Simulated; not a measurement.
Values are calculated unless marked as measured or tabulated.
Species: I I. Configuration: [Kr] 4d10 5s2 5p5 (the NIST ground configuration). Level of theory: Dirac Kohn-Sham, PBE, spin-unpolarised, spherical densities, point nucleus; open shells fill j = l - 1/2 first (a radial shooting solver on a logarithmic mesh with Libxc functionals).

Normalised radial functions P(r) = r R(r) (large component), r in bohr:

r,4p1/2,4p3/2,5s1/2
0.004625,0.0262,0.0156,0.0778
0.006169,0.0402,0.0264,0.0923
0.008228,0.0619,0.0440,0.1054
0.01106,0.0957,0.0728,0.1142
0.01475,0.1441,0.1159,0.1131
0.01968,0.2114,0.1783,0.0958
0.02625,0.2975,0.2616,0.0560
0.03501,0.3930,0.3592,-0.0090
0.04669,0.4715,0.4481,-0.0911
0.06227,0.4832,0.4815,-0.1645
0.08306,0.3628,0.3925,-0.1847
0.1108,0.0675,0.1284,-0.1076
0.1478,-0.3512,-0.2788,0.0648
0.1971,-0.6907,-0.6462,0.2395
0.2628,-0.6582,-0.6801,0.2556
0.3506,-0.1087,-0.1989,0.0256
0.4676,0.7109,0.6036,-0.3050
0.6236,1.2643,1.2073,-0.4102
0.8318,1.2084,1.2234,-0.1028
1.118,0.7256,0.7751,0.4351
1.492,0.2853,0.3230,0.7860
1.989,0.0696,0.0846,0.7791
2.653,0.0095,0.0126,0.5187
3.539,0.0006,0.0009,0.2368
4.72,0.0000,0.0000,0.0719
6.295,0.0000,0.0000,0.0134
8.396,0.0000,0.0000,0.0013

4p1/2: eigenvalue -134.95 eV, 2 radial nodes at r = 0.116, 0.365 bohr, <r> = 0.773 bohr, 90 % of the charge inside 1.13 bohr. 4p3/2: eigenvalue -124.01 eV, 2 radial nodes at r = 0.122, 0.378 bohr, <r> = 0.801 bohr, 90 % of the charge inside 1.17 bohr. 5s1/2: eigenvalue -17.326 eV, 4 radial nodes at r = 0.0338, 0.134, 0.358, 0.883 bohr, <r> = 1.97 bohr, 90 % of the charge inside 2.88 bohr.

Run time: the calculation behind this took 0.13 s of wall time on one thread (processor not recorded).
